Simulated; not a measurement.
No I, 102 electrons, occupied as [Rn] 5f14 7s2.

Method: non-relativistic Kohn-Sham, exchange-only LDA, spin-polarised, spherical densities, point nucleus; relativity is left out, which matters for an element this heavy; computed with a radial shooting solver on a logarithmic mesh with Libxc functionals.

Energy parts (eV):
part                   energy
total              -891778.89
kinetic             891778.89
electron-nucleus  -2117868.64
Hartree             347763.29
exchange            -13452.44

Orbitals (lengths in bohr, moments of r in powers of bohr):
[
 {"orbital": "1s", "occ.": "2", "eigenvalue (eV)": "-124388.9", "<1/r>": "101.4"},
 {"orbital": "2s", "occ.": "2", "eigenvalue (eV)": "-22021.20", "<1/r>": "24.15"},
 {"orbital": "2p", "occ.": "6", "eigenvalue (eV)": "-21385.13", "<1/r>": "24.21"},
 {"orbital": "3s", "occ.": "2", "eigenvalue (eV)": "-5728.048", "<1/r>": "9.598"},
 {"orbital": "3p", "occ.": "6", "eigenvalue (eV)": "-5408.462", "<1/r>": "9.573"},
 {"orbital": "3d", "occ.": "10", "eigenvalue (eV)": "-4809.286", "<1/r>": "9.538"},
 {"orbital": "4s", "occ.": "2", "eigenvalue (eV)": "-1511.912", "<1/r>": "4.436"},
 {"orbital": "4p", "occ.": "6", "eigenvalue (eV)": "-1358.787", "<1/r>": "4.368"},
 {"orbital": "4d", "occ.": "10", "eigenvalue (eV)": "-1071.191", "<1/r>": "4.234"},
 {"orbital": "4f", "occ.": "14", "eigenvalue (eV)": "-667.9053", "<1/r>": "4.035"},
 {"orbital": "5s", "occ.": "2", "eigenvalue (eV)": "-324.9253", "<1/r>": "2.128"},
 {"orbital": "5p", "occ.": "6", "eigenvalue (eV)": "-261.6946", "<1/r>": "2.039"},
 {"orbital": "5d", "occ.": "10", "eigenvalue (eV)": "-148.8439", "<1/r>": "1.841"},
 {"orbital": "5f", "occ.": "14", "eigenvalue (eV)": "-14.4580", "<1/r>": "1.363"},
 {"orbital": "6s", "occ.": "2", "eigenvalue (eV)": "-39.3200", "<1/r>": "0.8648"},
 {"orbital": "6p", "occ.": "6", "eigenvalue (eV)": "-22.5093", "<1/r>": "0.7532"},
 {"orbital": "7s", "occ.": "2", "eigenvalue (eV)": "-2.7181", "<1/r>": "0.2667"}
]

The highest occupied level is 7s at -2.718 eV. Virial ratio -V/T = 2.00000. The electron density at the nucleus is 7.677e+05 e/bohr^3.

Time and hardware: the run behind this needed 0.5 s (wall time) on one thread (processor not recorded).
